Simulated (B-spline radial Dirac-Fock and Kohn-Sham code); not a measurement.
Method: Dirac-Fock densities. Computed with a radial atomic solver.

Q: This computed X-ray form factor belongs to an atom or ion in its tabulated ground configuration. Which?

```
sin θ/λ (Å⁻¹)      f₀
         0.04  75.774
         0.06  75.494
         0.09  74.873
         0.17  72.144
         0.21  70.291
         0.27  67.071
         0.33  63.519
          1.2  28.439
         1.49  22.712
```

A: Ra¹²⁺, with 76 electrons in [Xe] 4f14 5d8. f₀ tends to the number of electrons as s goes to zero, which the first rows give only roughly, and the rate of fall reflects the nuclear charge, 88.

Q: This computed X-ray form factor belongs to an atom or ion in its tabulated ground configuration. Which?

```csv
sin θ/λ (Å⁻¹),f₀
0.08,53.555
0.1,53.307
0.15,52.462
0.19,51.568
0.23,50.499
0.29,48.613
0.36,46.076
2.07,12.672
7.7,2.440
```

A: Yb¹⁶⁺, with 54 electrons in [Kr] 4d10 4f8. f₀ tends to the number of electrons as s goes to zero, which the first rows give only roughly, and the rate of fall reflects the nuclear charge, 70.

Q: This computed X-ray form factor belongs to an atom or ion in its tabulated ground configuration. Which?

```csv
sin θ/λ (Å⁻¹),f₀
0.16,23.929
0.21,23.877
0.44,23.468
0.57,23.117
0.74,22.538
0.96,21.611
1.24,20.202
2.08,15.290
2.68,12.034
```

A: Ra⁶⁴⁺, with 24 electrons in [Ar] 3d6. f₀ tends to the number of electrons as s goes to zero, which the first rows give only roughly, and the rate of fall reflects the nuclear charge, 88.
